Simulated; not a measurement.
A set of 12 reactions (substitution), with CCSD(T)/CBS values in kJ/mol:

| reaction | ΔE |
| --- | --- |
| `CNCSC` + `[OH][SnH2][F]` → `C[O][SnH2][F]` + `CNCS` | 61.7 |
| `CCCCCCCCCCCC` + `C=CC(=O)O` → `C=CC(=O)OCCCC` + `CCCCCCCC` | 24.9 |
| `C=CC(O)(F)F` + CH₃OH → `COC(O)(F)F` + `C=C` | -4.3 |
| `C[Si@H](O)N[Si@@H](O)F` + `N=O` → `CN=O` + `O[SiH2]N[SiH](O)F` | 40.9 |
| `NC#[C][GeH3]` + H₂Te → `NC#C[TeH]` + GeH₄ | 38.4 |
| `[CH3][AlH][S]C` + `BB(C)O` → `BB(C)OC` + `C[S][AlH2]` | 94.9 |
| `C=C[CH2][SnH3]` + `NBF` → `FBN[CH2][SnH3]` + `C=C` | 57.0 |
| `COCCCF` + CH₃OH → `COCCOC` + `CF` | 49.7 |
| `CC[Si]CC` + `[NH2][GaH2]` → `CC[NH][GaH2]` + `CC[SiH]` | 61.8 |
| `NCC[CH2][AlH2]` + H–F → `NCCCF` + `[AlH3]` | 75.1 |
| `O/C=N/[CH2][AlH2]` + `BN[SiH3]` → `BN([SiH3])[CH2][AlH2]` + `N=CO` | -19.5 |
| `O[SiH2]CCl` + H₂Te → `O[SiH2]C[TeH]` + HCl | -49.8 |

Computed with an electronic-structure code on PBE0-D4/def2-TZVP structures; ΔE is electronic, products minus reactants. CCSD(T)/CBS is the MP2 limit (def2-TZVPP, def2-QZVPP) plus CCSD(T) − MP2 in def2-TZVPP, frozen cores. This one scheme is used for every species. Functionals use def2-TZVPP. B3LYP here is the variant with VWN-RPA as its local correlation; programs differ in this. Elements past krypton have def2 core potentials. For Ga, Ge, Sn, Te outer-core shells are correlated without core-valence functions, which leaves a few kJ/mol of doubt a bond. Scalar relativity is left out up to krypton. One conformer a species, not always the lowest. Close contacts that the SMILES don't draw, and that count in the energies: H···Al 1.95 Å in `BN([SiH3])[CH2][AlH2]`.

(1) Give the mean, mean absolute and largest difference (level minus CCSD(T)/CBS, kJ/mol) for: PBE-D4, r2SCAN-D4, PBE0-D4, ωB97X-V, ωB97M-V, B2PLYP, PBE, PBE0, B3LYP, HF/def2-TZVPP, MP2/def2-TZVPP, CCSD/def2-TZVPP, SCS-MP2/def2-QZVPP, MP2/CBS(def2). (An estimate is asked.)

The largest T1 diagnostic in the set is 0.015, for `N=O` (customary mark 0.02).

CCSD(T)/CBS is a level of theory with its own doubt, and the functionals carry their triple-zeta basis error, so these figures describe this set and don't rank the functionals.

Answers

(1) The program gave:
| level | mean | mean absolute | largest |
| --- | --- | --- | --- |
| PBE-D4 | -1.6 | 3.4 | -8.9 |
| r2SCAN-D4 | -1.1 | 3.9 | 9.6 |
| PBE0-D4 | -0.4 | 2.4 | 8.2 |
| ωB97X-V | -3.2 | 6.0 | -17.2 |
| ωB97M-V | -0.5 | 3.0 | 10.9 |
| B2PLYP | -3.0 | 6.4 | -14.8 |
| PBE | -2.8 | 5.9 | -12.9 |
| PBE0 | -1.6 | 4.8 | 12.2 |
| B3LYP | -5.3 | 10.8 | -24.2 |
| HF/def2-TZVPP | -8.3 | 17.8 | -46.7 |
| MP2/def2-TZVPP | 2.4 | 3.1 | 6.9 |
| CCSD/def2-TZVPP | -1.8 | 4.5 | -10.5 |
| SCS-MP2/def2-QZVPP | -0.5 | 2.0 | -4.9 |
| MP2/CBS(def2) | 3.9 | 5.4 | 12.3 |

Wall-clock times of runs on species here (2 to 38 atoms): PBE-D4/def2-TZVPP single point (45 runs), 0.2 to 15 s each on 2 to 11 threads, plus one NVIDIA H100 GPU for 6 of the runs; B97M-V/def2-TZVPP single point (36 runs), 0.45 to 14 s each on 2 to 11 threads, plus one NVIDIA H100 GPU for 4 of the runs; PBE0-D4/def2-TZVP relaxation (45 runs), 0.65 s to 2 min each on 2 to 11 threads, plus one NVIDIA H100 GPU for 6 of the runs; PBE0-D4/def2-TZVP vibrational analysis (33 runs), 1.2 s to 13 min each on 2 to 8 threads, plus one NVIDIA H100 GPU for one of the runs. They ran on various AMD EPYC, Arm Neoverse and Intel Xeon processors (where recorded). Some hosts and some GPUs were shared, so the times are rough. The program was a development build.
